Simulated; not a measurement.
Values are calculated unless marked as measured or tabulated.
All-electron atom: the antimony ion Sb+ in [Kr] 4d10 5s2 5p2.

Level of theory: scalar-relativistic Kohn-Sham, PBE, spin-unpolarised, spherical densities, finite nucleus; Fermi nuclear charge, rms radius 4.6802 fm (a radial shooting solver on a logarithmic mesh with Libxc functionals).

Energy parts (hartree):
total: -6480.96297
kinetic: 6778.01582
electron-nucleus: -15658.81276
Hartree: 2569.69843
exchange-correlation: -169.86446

Orbitals (lengths in bohr, moments of r in powers of bohr; <r^-3> diverges for s and p1/2):
orbital  occ.  eigenvalue (hartree)     <r^2>      <r^4>  <r^-3>   <1/r>
1s          2             -1113.957  0.001094  3.125e-06       -   54.32
2s          2             -169.7809   0.01773  0.0005398       -   12.41
2p          6             -152.4576   0.01401  0.0003889    5036   11.92
3s          2             -33.53882    0.1249    0.02377       -   4.423
3p          6             -27.89113    0.1254    0.02509   942.8   4.209
3d         10             -19.27230    0.1106    0.02250   129.8   3.976
4s          2              -5.78257    0.7072     0.7419       -   1.758
4p          6              -4.05391    0.8290      1.060   174.5   1.601
4d         10              -1.54376     1.249      2.795   16.99   1.295
5s          2              -0.75844     5.271      42.70       -  0.5987
5p          2              -0.44075     8.153      106.9   14.96  0.4775

The highest occupied level is 5p at -11.993 eV. Summed over all electrons, <r^2> = 47.95 bohr^2, which gives a Langevin (diamagnetic) susceptibility term of -38 x 10^-6 cm^3/mol.

Cost: the run behind this took 0.12 s (wall time) on one thread (processor not recorded).
